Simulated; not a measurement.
Results of a calculation; reference values are marked as such.
Exchange energies: the exact (Fock) value of the Kohn-Sham orbitals and density-functional approximations, as 100 (|E| - |E exact|)/|E exact|, negative where the magnitude is too small. Species: Lr3+ [Rn] 5f14; Mg [Ne] 3s2; At39+ [Kr] 4d10; Sb [Kr] 4d10 5s2 5p3; Pd [Kr] 4d10. Code: a radial shooting solver on a logarithmic mesh with Libxc functionals. Model: non-relativistic Kohn-Sham, LDA (Slater exchange, Perdew-Wang correlation), spin-polarised, spherical densities, point nucleus. Every spin shell is full or empty, so the densities are truly spherical. Functionals are evaluated on that one density, not self-consistently.

functional           Lr3+        Mg     At39+        Sb        Pd
exact (hartree)  -519.233  -15.9138  -315.087  -163.665  -138.869
LDA                 -3.36     -8.49     -4.39     -4.81     -4.94
B88                 +0.08     +0.20     +0.04     +0.02     +0.10
PBEsol              -1.59     -3.55     -2.05     -2.25     -2.26
RPBE                -0.21     +0.34     -0.23     -0.24     -0.15
PW91                +0.06     +0.07     -0.02     0.00     +0.07
PW86                -0.45     +0.86     -0.36     -0.20     -0.07
OPTX                +2.22     +0.09     +1.67     +1.25     +1.22
SOGGA               -1.60     -3.60     -2.07     -2.26     -2.27
B86b                0.00     +0.33     -0.04     -0.01     +0.08
G96                 +0.51     +0.22     +0.43     +0.35     +0.41
EV93                -0.54     +1.93     -0.33     -0.32     -0.17
APBE                +0.22     +0.89     +0.23     +0.31     +0.41
TPSS                -0.46     +0.48     -0.40     -0.29     -0.18
r2SCAN              -0.22     +0.16     -0.19     -0.11     -0.04

Time and hardware: 5 timed runs behind this needed 0.16 to 0.38 s of wall time each (median 0.25 s), on one thread (processor not recorded).
